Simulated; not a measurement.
C5H5In (SMILES [In+].c1cc[cH-]c1), singlet, at a GFN2-xTB geometry (such geometries of metal compounds can be far from the true shape) (all electrons, no relativity). Base run: HF/STO-3G.

Input for the program:
Input:
```yaml
crystal:
  periodic: [false, false, false]
  atoms:
    - {symbol: In, position_ang: [0.67888364, 0.06652861, -0.69612071]}
    - {symbol: C, position_ang: [-0.46143151, -1.12339563, 1.33101063]}
    - {symbol: C, position_ang: [-1.46846475, -0.97907176, 0.36270627]}
    - {symbol: C, position_ang: [-1.74447993, 0.39106146, 0.22447001]}
    - {symbol: C, position_ang: [-0.90803345, 1.09352650, 1.10733967]}
    - {symbol: C, position_ang: [-0.11506591, 0.15754054, 1.79121939]}
    - {symbol: H, position_ang: [-0.10797184, -2.05865723, 1.74028790]}
    - {symbol: H, position_ang: [-2.02090592, -1.78450338, -0.09907782]}
    - {symbol: H, position_ang: [-2.54521715, 0.81816594, -0.36166782]}
    - {symbol: H, position_ang: [-0.95632523, 2.15255020, 1.31540836]}
    - {symbol: H, position_ang: [0.54997521, 0.37457570, 2.61448844]}
basis:
  gaussian:
    orbitals: STO-3G
hamiltonian:
  xc: hf
```

Variants of this job, named by their change:

```
change                                                                 basis functions       E (Eh)
---------------------------------------------------------------------  ---------------  -----------
base                                                                                57  -5872.76240
basis = ANO-RCC-VDZP; relativity = spin-free X2C                                   138  -6070.59062
basis = jorge-DZP-DKH; relativity = spin-free X2C                                  148  -6065.55013
basis = ANO-RCC-VDZP; relativity = spin-free X2C; nucleus = Gaussian               138  -6070.44439
basis = x2c-SVPall; relativity = none                                              131  -5813.88347
basis = jorge-DZP-DKH; relativity = none                                           148  -5871.69621
basis = jorge-DZP-DKH; relativity = spin-free X2C; nucleus = Gaussian              148  -6065.42519
basis = ANO-RCC-VDZP; relativity = none                                            138  -5780.31010
basis = x2c-SVPall; relativity = spin-free X2C                                     131  -6069.91741
basis = x2c-SVPall; relativity = spin-free X2C; nucleus = Gaussian                 131  -6069.80714
```

Absolute energies of different levels of theory aren't comparable as measures of quality.

The program warned in this series: the basis is contracted for relativity, which the run leaves out.

Basis sets contracted for a relativistic Hamiltonian are a mismatch without it, so the rows without relativity aren't non-relativistic limits. No row has spin-orbit coupling; sets with core potentials leave out the core electrons.
